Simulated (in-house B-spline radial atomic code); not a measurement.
The outermost shell (largest non-relativistic mean radius) with and without relativity; Dirac values are averaged over j. Computed with an all-electron radial atomic-structure program (B-spline basis): non-relativistic Hartree-Fock and Dirac-Hartree-Fock, averages of the configuration (point nuclei without relativity, finite nuclei with it).

For ions that NIST doesn't list, the configuration is carried over from the isoelectronic series.

```csv
ion,configuration,outermost shell,radius non-relativistic (bohr),radius Dirac (bohr),radius change (%),level non-relativistic (eV),level Dirac (eV),spin-orbit splitting (eV)
Ni3+,[Ar] 3d7,3d,0.88164,0.88508,0.39017,-58.580,-58.196,0.28375
Zn3+,[Ar] 3d9,?,?,?,?,?,?,?
I3+,[Kr] 4d10 5s2 5p2,5p,2.1599,2.1349,-1.1599,-38.745,-39.026,1.414
Cs3+,[Kr] 4d10 5s2 5p4,5p,1.9527,1.929,-1.2144,-44.346,-44.694,2.0451
La3+,[Kr] 4d10 5s2 5p6,?,?,?,?,?,?,?
Pm3+,[Xe] 4f4,5p,1.6573,1.6241,-2.0064,-54.166,-55.166,3.8673
Sm3+,[Xe] 4f5,?,?,?,?,?,?,?
Ra3+,[Xe] 4f14 5d10 6s2 6p5,6p,2.0679,1.994,-3.5711,-43.129,-44.402,6.7238
Sg3+,[Rn] 5f14 6d3,6d,1.9191,1.9807,3.2093,-35.776,-33.711,1.4716
Bh3+,[Rn] 5f14 6d4,6d,1.8446,1.8998,2.9959,-37.711,-35.572,1.7705
Hs3+,[Rn] 5f14 6d4 7s1,7s,2.9635,2.4308,-17.976,-29.032,-36.414,-
Cn3+,[Rn] 5f14 6d7 7s2,7s,2.6764,2.1393,-20.069,-32.583,-42.647,-
```

(1) Fill in the row of Zn3+.

(2) Fill in the row of La3+.

(3) Fill in the row of Sm3+.

Answers

(1) outermost shell: 3d; radius non-relativistic (bohr): 0.80648; radius Dirac (bohr): 0.80966; radius change (%): 0.39523; level non-relativistic (eV): -63.245; level Dirac (eV): -62.793; spin-orbit splitting (eV): 0.43749.

(2) outermost shell: 5p; radius non-relativistic (bohr): 1.7874; radius Dirac (bohr): 1.7644; radius change (%): -1.2853; level non-relativistic (eV): -50.093; level Dirac (eV): -50.526; spin-orbit splitting (eV): 2.8276.

(3) outermost shell: 5p; radius non-relativistic (bohr): 1.6298; radius Dirac (bohr): 1.5945; radius change (%): -2.1695; level non-relativistic (eV): -55.089; level Dirac (eV): -56.225; spin-orbit splitting (eV): 4.1548.

Time and hardware: 24 timed runs behind this needed 0.04 to 2.3 s of wall time each (median 0.67 s), on one thread (processor not recorded).
